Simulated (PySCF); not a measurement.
Compound: C4H5FO2.
Atom-mapped SMILES: `[O:1]=[C:2]1[CH2:3][O:4][C@@H:5]([F:6])[CH2:7]1`

Geometry (GFN2-xTB, Å), atoms numbered from 1 in this order:
```
atom  x, y, z in Å
O1     0.577   -2.251   -0.406
C2     0.342   -1.110   -0.137
C3     1.357   -0.021    0.163
O4     0.618    1.104    0.610
C5    -0.658    1.031    0.103
F6    -0.696    1.613   -1.158
C7    -1.019   -0.446   -0.037
H8     2.062   -0.310    0.944
H9     1.915    0.214   -0.753
H10   -1.328    1.633    0.726
H11   -1.623   -0.641   -0.921
H12   -1.546   -0.817    0.842
```

NICS is the negative of the GIAO shielding at a point without a nucleus: at the ring centre (0) and 1 Å above and below it (1); zz is the component along the ring normal. Level: GIAO PBE0/pcSseg-1 (PySCF, non-relativistic, gas phase) on the GFN2-xTB geometry, one conformer.

Ring bond lengths (Å), with Mayer bond orders in brackets: C2–C3 1.519 (0.95), C3–O4 1.418 (0.90), O4–C5 1.375 (1.02), C5–C7 1.527 (1.02), C7–C2 1.517 (0.97).

What do the NICS probes read (ppm)?

```
          ring                                             type  NICS(0)  NICS(1), two faces  NICS(1)zz, two faces  rms pucker (Å)  centre to ring atoms, mean (Å)
C2–C3–O4–C5–C7  5-membered ring with O; formal bonds all single      0.5         -1.2 / -2.3           -2.4 / -4.7            0.12                            1.24
```

What can be read from them?

- C2–C3–O4–C5–C7: mean NICS(1)zz -3.5 ppm, shielded. C3, C5, C7 have four or more neighbours, and the NICS criterion for π rings isn't applied.

At the second NICS(1) probe listed for ring C2–C3–O4–C5–C7, 1 Å off the ring, what do the in-plane components average?

The isotropic value is a third of the trace: (3 × -2.3 − (-4.7))/2 = -1.1 ppm.

What are the shieldings of the ring atoms and their hydrogens in the same run (means over atoms taken as equivalent)?

```tsv
atoms	environment	σ isotropic (ppm)
C2	ketone carbonyl carbon	-30.1
C3	sp3 carbon bound to oxygen	112.9
O4	cyclic ether oxygen	237.4
C5	sp3 C–F carbon	70.8
C7	sp3 carbon next to a carbonyl	140.1
H8	methylene hydrogen	27.48
H9	methylene hydrogen	27.25
H10	methine hydrogen	25.32
H11	methylene hydrogen	29.08
H12	methylene hydrogen	29.12
```

Run time: the PBE0/pcSseg-1 NMR shielding run behind this (12 atoms in its input) took 12 s on one thread of Arm Neoverse V2, with a peak memory of 0.7 GiB. The host was shared with other jobs, which can slow a run.
